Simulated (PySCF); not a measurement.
**Two-dimensional NMR puzzle**

Compound of formula C3H10OSi4. Correlations simulated from computed shifts and the bond graph:

HSQC (one-bond C–H):
```tsv
δH	δC
3.63	55.2
2.25	110.5
```

COSY cross peaks (H two or three bonds apart, from the bond graph; peaks can be absent where the dihedral angle is near 90°):
```tsv
δH	δH
6.38	5.18
6.38	4.26
6.38	3.92
5.18	4.24
5.18	4.20
4.26	4.24
4.26	4.20
4.26	3.92
4.24	4.20
4.24	3.92
4.20	3.92
```

HMBC (two and three bonds, from the bond graph):
```tsv
δH	δC
6.38	84.2, 55.2
5.18	110.5, 84.2
4.24	84.2
4.20	84.2
2.25	84.2
```

Carbons without hydrogens: δ 84.2.

PySCF calculation with geometry from GFN2-xTB and GIAO PBE0/pcSseg-1 shieldings; gas phase, one conformer, non-relativistic, equivalent nuclei averaged.

References, each an isolated molecule treated in the same way: TMS for ¹H (σref 31.72) and ¹³C (σref 186.93).

Exchangeable hydrogens are left out of these lists.

**Question.** Which molecule is this?

**Answer.** `C#C[Si@@H]1[SiH2][SiH2][Si@H]1OC`.

Structure with atom numbers: `[CH:1]#[C:2][Si@@H:3]1[SiH2:4][SiH2:5][Si@H:6]1[O:7][CH3:8]`. Hydrogens are named by the atom that carries them. Ha(Si4), Ha(Si5) are cis to C2 on the ring; Hb(Si4), Hb(Si5) are trans to C2 on the ring.

δC 110.5 is C1, a terminal alkyne carbon (δH 2.25). δC 84.2 is C2, an alkyne carbon. δC 55.2 is C8, a methyl carbon bonded to O (δH 3.63). HMBC from δH 6.38 reaches the proton-free carbon C2. HMBC from δH 5.18 reaches the proton-free carbon C2. HMBC from δH 4.24 reaches the proton-free carbon C2. HMBC from δH 4.20 reaches the proton-free carbon C2. COSY links 6.38–5.18, 6.38–4.26, 6.38–3.92, 5.18–4.24, 5.18–4.20, 4.26–4.24.

The shifts were computed for this structure.

Shifts are as computed. Against solution values, carbons near 30 ppm lie about +3 ppm off and those near 130 ppm about +5 ppm. Of 1211 compounds with measured shifts, 218 miss one by over three times the rms of a fit or turn the order of signals round; such compounds aren't used in these exercises.

Timing: the PBE0/pcSseg-1 NMR shielding run behind this (18 atoms in its input) took 2.8 min of wall time on one thread of Intel Xeon at 2.5 GHz, with a peak memory of 0.96 GiB. The host was shared, so the time is rough.
